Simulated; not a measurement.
Kinetic energies: the exact non-interacting value of the Kohn-Sham orbitals and orbital-free approximations, as 100 (|E| - |E exact|)/|E exact|, negative where the magnitude is too small. Species: Mc [Rn] 5f14 6d10 7s2 7p3; Sb39+ [Ne] 3s2; Cu+ [Ar] 3d10; Mo [Kr] 4d5 5s1. Method: non-relativistic Kohn-Sham, PBE, spin-polarised, spherical densities, point nucleus; computed with a radial shooting solver on a logarithmic mesh with Libxc functionals. Every spin shell is full or empty, so the densities are truly spherical. Functionals are evaluated on that one density, not self-consistently.

functional            Mc    Sb39+      Cu+       Mo
exact (hartree)  43582.6  4972.99  1638.82  3975.27
Thomas-Fermi       -4.10    -6.55    -6.45    -5.57
von Weizsacker    -68.68   -45.97   -50.06   -55.96
TF + vW/9          -0.62    -0.55    -0.90    -0.68
LC94               +0.04    +0.16    -0.14    +0.08
APBEK              +0.05    +0.26    -0.05    +0.14
revAPBEK           +0.16    +0.55    +0.19    +0.34
Perdew 92          -0.62    -0.53    -0.89    -0.67
Thakkar            -0.87    -0.20    -0.57    -0.50
Pearson            -0.74    -1.30    -1.35    -0.97
LKT               +13.89   +26.64   +23.65   +20.54

Time and hardware: 4 timed runs behind this needed 0.09 to 0.35 s of wall time each, on one thread (processor not recorded).
